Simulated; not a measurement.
Results of a calculation; reference values are marked as such.
Sg I, 106 electrons, occupied as [Rn] 5f14 6d4 7s2.

Level of theory: scalar-relativistic Kohn-Sham, exchange-only LDA, spin-polarised, spherical densities, point nucleus; open shells are filled with parallel spins first (spin-orbit coupling, left out, can overturn this in heavy ions) (a radial shooting solver on a logarithmic mesh with Libxc functionals).

Energy parts (eV):
| part | energy |
|---|---|
| total | -1102149.79 |
| kinetic | 1411087.87 |
| electron-nucleus | -2896613.52 |
| Hartree | 399282.08 |
| exchange | -15906.21 |

Orbitals (lengths in bohr, moments of r in powers of bohr; r(max) is where P^2 peaks; r(90%) holds 90 % of the orbital's charge):
orbital	occ.	eigenvalue (eV)	r(90%)	r(max)
1s up	1	-166409.3	0.0204	0.006031
1s down	1	-166409.3	0.0204	0.006031
2s up	1	-32985.41	0.0716	0.03798
2s down	1	-32985.34	0.0716	0.03798
2p up	3	-25590.23	0.0734	0.03434
2p down	3	-25590.17	0.0734	0.03434
3s up	1	-8690.107	0.174	0.1091
3s down	1	-8690.083	0.174	0.1091
3p up	3	-6702.967	0.189	0.1162
3p down	3	-6702.944	0.189	0.1162
3d up	5	-5376.517	0.179	0.09577
3d down	5	-5376.473	0.179	0.09577
4s up	1	-2395.179	0.361	0.2419
4s down	1	-2395.124	0.361	0.2419
4p up	3	-1751.890	0.403	0.2669
4p down	3	-1751.836	0.403	0.2669
4d up	5	-1246.798	0.425	0.2694
4d down	5	-1246.735	0.425	0.2694
4f up	7	-755.9386	0.422	0.2282
4f down	7	-755.8821	0.422	0.2282
5s up	1	-580.4983	0.710	0.4860
5s down	1	-580.3797	0.710	0.4860
5p up	3	-369.9170	0.822	0.5515
5p down	3	-369.8079	0.821	0.5516
5d up	5	-191.3060	0.958	0.6105
5d down	5	-191.1739	0.957	0.6105
5f up	7	-28.2431	1.35	0.7045
5f down	7	-27.7918	1.33	0.7038
6s up	1	-90.3330	1.53	0.9958
6s down	1	-89.4761	1.52	0.9936
6p up	3	-39.7839	1.99	1.222
6p down	3	-38.0831	1.97	1.214
6d up	4	-3.6650	3.73	1.759
6d down	0	-1.2372	4.30	1.735
7s up	1	-6.9413	4.34	2.507
7s down	1	-4.6680	4.76	2.570

The highest occupied level is 6d up at -3.665 eV. Summed over all electrons, <r^2> = 86.78 bohr^2, which gives a Langevin (diamagnetic) susceptibility term of -68.7 x 10^-6 cm^3/mol.

Timing: the run behind this took 0.44 s on one thread (processor not recorded).
